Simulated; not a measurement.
Bonds to the group Y in drum (HSn)5(YSn)O6(HCO2)6. All species are isolated molecules in the gas phase. Each species was relaxed from one start; no search for lower structures was made at this level. In the def2 sets, heavy atoms carry core potentials. Strings in code marks are SMILES.

Method: PBE0-D3(BJ)/def2-SVP // PBE-D3(BJ)/def2-SVP. All candidates: neutral, multiplicity 1.

```yaml
HOMO: -6.64 eV
LUMO: -1.81 eV
HOMO–LUMO gap: 4.83 eV
```

Identify which member has these values.
(A) drum (HSn)5(benzylSn)O6(HCO2)6
(B) drum (HSn)5(methylSn)O6(HCO2)6
(C) drum (HSn)5(allylSn)O6(HCO2)6
(D) drum (HSn)5(tert-butylSn)O6(HCO2)6

A, drum (HSn)5(benzylSn)O6(HCO2)6. The others give drum (HSn)5(allylSn)O6(HCO2)6: -7.09 eV, -1.77 eV, 5.32 eV; drum (HSn)5(methylSn)O6(HCO2)6: -8.08 eV, -1.72 eV, 6.36 eV; drum (HSn)5(tert-butylSn)O6(HCO2)6: -7.43 eV, -1.75 eV, 5.68 eV
